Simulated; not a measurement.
Neutral dubnium inside a hard spherical wall (all orbitals vanish at R), configuration held at [Rn] 5f14 6d3 7s2 and not refilled when levels cross. Method: scalar-relativistic Kohn-Sham, r2SCAN, spin-polarised, spherical densities, finite nucleus; open shells are filled with parallel spins first (spin-orbit coupling, left out, can overturn this in heavy ions); meta-GGA in the generalised Kohn-Sham scheme; Fermi nuclear charge, rms radius 5.96 fm (estimated from 0.836 A^(1/3) + 0.57 fm); computed with a radial shooting solver on a logarithmic mesh with Libxc functionals. Eigenvalues in eV for spin up, with the zero of energy where the potential of the charges vanishes at infinity; a dash marks a level that is unbound or too diffuse for the functional's potential to be trusted. A positive occupied level is held by the wall or, in an anion where self-interaction has pushed it up, behind a barrier. The pressure on the wall is -dE/dV.

R (bohr),E (hartree),kinetic (hartree),e(6p),e(5f),e(7s),e(6d),"e(7p, empty)","e(7d, empty)",pressure (GPa)
free,-39453.1634,49661.843,-38.346,-23.826,-7.178,-3.619,-1.159,-,0
15,-39453.1633,49661.843,-38.346,-23.825,-7.178,-3.619,-1.153,1.534,< 0.0001
12,-39453.1633,49661.844,-38.341,-23.820,-7.174,-3.615,-1.118,2.317,0.000825
10,-39453.1629,49661.848,-38.306,-23.784,-7.149,-3.585,-1.003,3.417,0.0129
8,-39453.1583,49661.890,-38.075,-23.545,-6.978,-3.385,-0.507,5.856,0.223
6,-39453.1068,49662.233,-36.761,-22.160,-5.857,-2.220,1.912,12.669,4.46
5,-39452.9709,49662.953,-34.805,-20.040,-3.717,-0.326,6.002,21.316,22.4
4,-39452.4659,49665.245,-30.779,-15.501,2.581,4.285,17.044,40.562,138
3.5,-39451.7512,49668.349,-27.115,-11.255,10.220,9.155,29.460,59.531,398
2.5,-39445.4223,49695.058,-7.113,10.601,62.441,38.146,103.48,157.27,5740
1.5,-39365.5575,49986.270,153.92,129.63,454.61,254.04,571.94,689.37,272000

Timing: 11 timed runs behind this took 0.33 to 0.39 s of wall time each (median 0.36 s), on one thread (processor not recorded).
